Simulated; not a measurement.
Input (LC-wPBE/def2-TZVPD):

Input:
```yaml
crystal:
  periodic: [false, false, false]
  atoms:
    - {symbol: C, position_ang: [-2.37130481, 0.24005937, -0.13574572]}
    - {symbol: C, position_ang: [-0.94002001, 0.37207793, 0.39622560]}
    - {symbol: C, position_ang: [0.11087895, -0.31149729, -0.48165021]}
    - {symbol: S, position_ang: [1.81930045, -0.15814887, 0.14644682]}
    - {symbol: H, position_ang: [-2.66405344, -0.81183204, -0.21758690]}
    - {symbol: H, position_ang: [-3.10164373, 0.73813505, 0.51175033]}
    - {symbol: H, position_ang: [-2.46062372, 0.67894364, -1.13488435]}
    - {symbol: H, position_ang: [-0.66952809, 1.42803663, 0.49390176]}
    - {symbol: H, position_ang: [-0.87125586, -0.05026678, 1.40352482]}
    - {symbol: H, position_ang: [0.03182523, 0.11439454, -1.49336930]}
    - {symbol: H, position_ang: [-0.17085234, -1.37086923, -0.57946342]}
basis:
  gaussian:
    orbitals: def2-TZVPD
hamiltonian:
  xc: {name: LC-wPBE}
total_charge: -1
output: {forces: true}
```

Output:

```
Functional definition: LC-wPBE
integrals: 0.17 GiB planned
1172 factors; their error is unknown
integrals: 0.20 GiB planned
587 factors; integrals over basis functions are off by at most 3.6e-5 eV
mean field: 1.46 GiB planned
mean field evaluation 1: about -14056.3163 eV, gradient 2.3e1 eV
mean field evaluation 2: about -14057.6843 eV, gradient 1.2e1 eV
mean field evaluation 4: about -14058.0104 eV, gradient 7.8e-1 eV
mean field evaluation 8: about -14057.9676 eV, gradient 6.0e-1 eV
mean field evaluation 16: about -14057.9681 eV, gradient 7.1e-5 eV
mean field -14057.96814133 eV, -516.6208003610 hartree, gradient 7.2e-5 eV, S^2 0.000000; 0 other end points of the search recorded, 0 dependent functions left out
the calculation of the forces begins
reference -14057.96814134 eV, -516.6208003613 hartree; 21, 21 occupied and 199, 199 virtual orbitals, 1172 factors
Total energy: -14057.96814134 eV, -516.6208003613 hartree
Atom 0 at    -2.371305     0.240059    -0.135746 Å, force     0.215159    -0.006192     0.037652 eV/Å
Atom 1 at    -0.940020     0.372078     0.396226 Å, force    -0.023597    -0.075157    -0.127377 eV/Å
Atom 2 at     0.110879    -0.311497    -0.481650 Å, force     0.037444     0.075476     0.130967 eV/Å
Atom 3 at     1.819300    -0.158149     0.146447 Å, force    -0.454777    -0.031790    -0.152521 eV/Å
Atom 4 at    -2.664053    -0.811832    -0.217587 Å, force     0.025116     0.031883     0.009991 eV/Å
Atom 5 at    -3.101644     0.738135     0.511750 Å, force     0.063828    -0.018797    -0.016394 eV/Å
Atom 6 at    -2.460624     0.678944    -1.134884 Å, force     0.019419    -0.009860     0.035677 eV/Å
Atom 7 at    -0.669528     1.428037     0.493902 Å, force    -0.012343    -0.023566    -0.005756 eV/Å
Atom 8 at    -0.871256    -0.050267     1.403525 Å, force    -0.008102     0.007507    -0.024876 eV/Å
Atom 9 at     0.031825     0.114395    -1.493369 Å, force     0.061617    -0.028311     0.089274 eV/Å
Atom 10 at    -0.170852    -1.370869    -0.579463 Å, force     0.076235     0.078807     0.023363 eV/Å
Dipole moment:    -1.594759     0.119162    -0.160011 e Å
```

It need not be the lowest isomer of its formula. Whether it binds its extra electron was not tested at this geometry.
